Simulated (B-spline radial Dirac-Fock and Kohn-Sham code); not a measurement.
The K (1s) level from Tl to Np

Level of theory: multi-electron Dirac-Fock with separately optimised hole states, Breit and Lamb-shift corrections added in first order; a B-spline atomic structure program. Free neutral atoms, energies in eV. The model has no electron correlation. Relaxation, Breit and QED are contributions to the binding energy. "Screened" places the removed electron in the lowest shell with room, a model of an edge from the Fermi level; tabulated edges (Elam, Ravel and Sieber 2002) are for the standard state, and for monatomic gases they compare with the unscreened value. A dash: no value, or a hole state left out as unreliable.

```
 Z  element   binding  relaxation    Breit      QED  screened  tabulated edge
81       Tl   85531.8       -96.2  -309.92  -163.76   85525.6           85530
82       Pb   88006.4       -96.9  -323.05  -170.88   87999.0           88005
83       Bi   90529.7       -97.6  -336.61  -178.23   90521.1           90526
84       Po   93102.1       -98.3  -350.60  -185.82   93092.3           93105
85       At   95726.6       -99.1  -365.05  -193.64   95715.4           95730
86       Rn   98398.0       -99.8  -379.93  -201.77   98394.4           98404
87       Fr  101130.7      -100.6  -395.32  -210.10  101126.4          101137
88       Ra  103916.7      -101.3  -411.19  -218.71  103913.2          103922
89       Ac  106758.9      -102.4  -427.59  -227.56  106753.7          106755
90       Th  109650.9      -103.3  -444.44  -236.79  109644.8          109651
91       Pa  112598.4      -105.0  -461.89  -246.20  112593.0          112601
92        U  115597.9      -106.3  -479.79  -256.09  115592.5          115606
93       Np  118669.8      -107.5  -498.36  -266.09  118664.4          118669
```

Question: With what power of Z do the binding energy and the Breit term grow over this range?

Answer: Between the end points the binding energy grows as Z^2.37 and the Breit term as Z^3.44.

Values without a named source are computed, but for edge energies of neutral atoms, which are taken from tables.
